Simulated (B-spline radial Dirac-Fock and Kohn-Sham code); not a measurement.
Binding energies of Fm³³⁺ at several levels of theory

System: fermium as Fm³³⁺, configuration [Kr] 4d10 4f14 5s2 5p5.

The density-functional columns are spherical, spin-unpolarised Dirac-Kohn-Sham results without Breit or QED terms: −ε is minus the orbital energy of the initial state and ΔSCF the difference of two total energies. The reference in the last column comes from multi-electron Dirac-Fock with separately optimised hole states, Breit and Lamb-shift corrections added in first order. All numbers are from a radial finite-basis atomic code, in eV; a selection of levels is shown. For the 1s level of heavy atoms much of the gap between ΔSCF and the reference is the Breit and QED part, -992.1 eV here; for other levels the error of the functional can be larger.

| level | LDA −ε | LDA ΔSCF | Dirac-Fock |
| --- | --- | --- | --- |
| K | 143066.1 | 143973.8 | 142974.3 |
| L1 | 28435.2 | 28626.4 | 28635.4 |
| L2 | 27585.1 | 27834.1 | 27693.4 |
| L3 | 21743.2 | 21929.0 | 21916.9 |
| M1 | 8103.9 | 8172.7 | 8245.9 |
| M2 | 7705.4 | 7779.4 | 7817.9 |
| M3 | 6326.2 | 6389.6 | 6443.1 |
| M4 | 5696.6 | 5770.8 | 5786.8 |
| M5 | 5430.8 | 5501.7 | 5525.3 |
| N1 | 2864.6 | 2901.3 | 2952.4 |
| N2 | 2678.1 | 2715.2 | 2752.9 |
| N4 | 2000.8 | 2035.1 | 2057.1 |
| N5 | 1932.0 | 1965.4 | 1988.2 |
| N6 | 1544.1 | 1579.5 | 1580.0 |
| N7 | 1524.5 | 1559.5 | 1561.1 |
| O1 | 1335.4 | 1356.8 | 1358.7 |
| O2,3 | 1171.8 | 1191.6 | 1187.0 |

Values without a named source are computed, but for edge energies of neutral atoms, which are taken from tables.
